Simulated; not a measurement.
The numbers below are computed, except where a source is named.
Species: Cn. Configuration: [Rn] 5f14 6d10 7s2 (a chosen configuration; the ground configuration is not known). Code: a radial shooting solver on a logarithmic mesh with Libxc functionals. Model: scalar-relativistic Kohn-Sham, LDA (Slater exchange, Perdew-Wang correlation), spin-polarised, spherical densities, finite nucleus; Fermi nuclear charge, rms radius 6.07 fm (estimated from 0.836 A^(1/3) + 0.57 fm); hard spherical wall at 3 bohr.

Radial electron density D(r) = 4 pi r^2 rho(r):

r (bohr),D(r) (e/bohr)
0.00068,46.22
0.0007853,53.61
0.0008998,61.41
0.001039,70.54
0.00119,79.98
0.001375,90.78
0.001575,101.6
0.001819,113.7
0.002084,125.2
0.002407,137.4
0.002758,148.3
0.003185,158.8
0.003649,167.0
0.004214,173.4
0.004828,176.7
0.005575,177.0
0.006388,174.1
0.007377,168.3
0.008452,161.2
0.009683,154.0
0.01118,148.7
0.01281,148.0
0.0148,153.8
0.01695,166.2
0.01958,185.5
0.02243,206.1
0.0259,224.9
0.02968,234.3
0.03427,231.8
0.03927,218.4
0.04535,199.6
0.05195,187.1
0.06,188.4
0.06874,204.0
0.07939,225.1
0.09096,234.1
0.105,221.2
0.1203,192.9
0.139,165.8
0.1592,159.5
0.1824,171.2
0.2107,182.3
0.2414,171.3
0.2788,135.9
0.3194,98.98
0.3688,76.81
0.4226,73.91
0.488,76.33
0.5591,72.10
0.6457,59.57
0.7398,45.88
0.8544,34.48
0.9788,27.34
1.13,22.16
1.295,18.30
1.496,14.70
1.714,11.44
1.979,7.885
2.267,4.429
2.619,1.283

D(r) has 5 maxima, at r = 0.00523, 0.0311, 0.0902, 0.212, 0.488 bohr, and minima at 0.0122, 0.0554, 0.154, 0.406 bohr, inside which lie 1.77, 10.53, 30.24, 62.89 electrons.

The run behind this needed 0.33 s of wall time on one thread (processor not recorded).
